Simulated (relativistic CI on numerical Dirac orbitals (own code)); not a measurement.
# Lv57+: sensitivity of the levels to the model

Base calculation: Dirac-Coulomb-Breit CI, orbitals from a KLI potential per configuration, a model potential for QED, unscaled Slater integrals.

Configuration list (outside the closed core [Ar] 3d10): 4s2 4p6 4d10 4f13, 4s2 4p6 4d9 4f14, 4s2 4p6 4d10 4f12 5s, 4s2 4p6 4d10 4f11 5s2, 4s2 4p5 4d10 4f14, 4s2 4p6 4d10 4f12 5p, 4s2 4p6 4d10 4f11 5s 5p, 4s2 4p6 4d9 4f13 5s, 4s2 4p6 4d9 4f12 5s2, 4s2 4p6 4d10 4f12 5d, 4s2 4p6 4d8 4f14 5s, 4s2 4p6 4d10 4f11 5s 5d, 4s2 4p6 4d10 4f11 5p2, 4s 4p6 4d10 4f14, 4s2 4p6 4d9 4f12 5s 5p, 4s2 4p6 4d9 4f13 5p, 4s2 4p6 4d10 4f12 5f, 4s2 4p6 4d8 4f14 5p, 4s2 4p6 4d10 4f11 5p 5d, 4s2 4p6 4d8 4f13 5s2, 4s2 4p6 4d10 4f12 6s, 4s2 4p6 4d10 4f12 5g, 4s2 4p6 4d9 4f12 5p2, 4s2 4p5 4d10 4f12 5s2, 4s2 4p6 4d8 4f14 5d, 4s2 4p6 4d9 4f13 5d, 4s2 4p6 4d10 4f11 5d2, 4s2 4p6 4d10 4f12 6p, 4s2 4p5 4d9 4f14 5s, 4s2 4p5 4d10 4f13 5s, 4s2 4p6 4d10 4f12 6d, 4s2 4p6 4d9 4f13 6s, 4s2 4p6 4d10 4f12 7s, 4p6 4d10 4f14 5s. Levels of other configurations are missing.

Variants: (1) configuration mixing switched off; (2) one mean potential for all configurations. Shifts of the energy above 4s2 4p6 4d10 4f13 2F°_7/2, in eV, for the lowest level and the first level of each name with at least 55 % of one term (blank where a level changes its place among those of its configuration and J or its character, or is not in the variant):

| Level | Base | Δ(1) | Δ(2) |
| --- | --- | --- | --- |
| 4s2 4p6 4d10 4f13 2F°_7/2 | 0.000 | 0.000 | 0.000 |
| 4s2 4p6 4d10 4f13 2F°_5/2 | 46.461 | -0.028 | -0.025 |
| 4s2 4p6 4d10 4f12 5s 4H_13/2 | 461.276 | +0.140 | -0.255 |
| 4s2 4p6 4d10 4f12 5s 2H_11/2 | 463.735 | +0.278 | -0.238 |
| 4s2 4p6 4d10 4f12 5s 4F_9/2 | 463.855 | +0.390 | -0.265 |
| 4s2 4p6 4d10 4f12 5s 4H_11/2 | 507.674 | +0.122 | -0.110 |
| 4s2 4p6 4d10 4f12 5s 4H_9/2 | 507.735 | +0.289 | -0.113 |
| 4s2 4p6 4d10 4f12 5s 4F_7/2 | 510.114 | +0.425 | -0.129 |
| 4s2 4p6 4d10 4f12 5s 4F_5/2 | 511.786 | +0.449 | -0.125 |
| 4s2 4p6 4d10 4f12 5s 2I_13/2 | 520.625 | +0.166 | -0.156 |
| 4s2 4p6 4d10 4f12 5s 2I_11/2 | 520.867 | +0.347 | -0.154 |
| 4s2 4p6 4d10 4f12 5s 4P_3/2 | 524.283 | +0.712 | -0.174 |
| 4s2 4p6 4d10 4f12 5s 2P_1/2 | 525.962 | +0.713 | -0.165 |
| 4s2 4p6 4d10 4f12 5s 4H_7/2 | 554.972 | +0.364 | +0.016 |

At this charge energies of transitions that change n are usually good to better than 1 %, and those within a shell (Δn = 0) to a few per cent.

Ionisation energy from the two ground configurations alone: base 3562.39 eV.

LS names give the leading component of a level, which can be under half, so a name can repeat, a term be missing and a line seem to break the LS rules.

Cost: 3 timed runs behind this needed 8.6 to 9.8 s of wall time each, on one thread (processor not recorded).
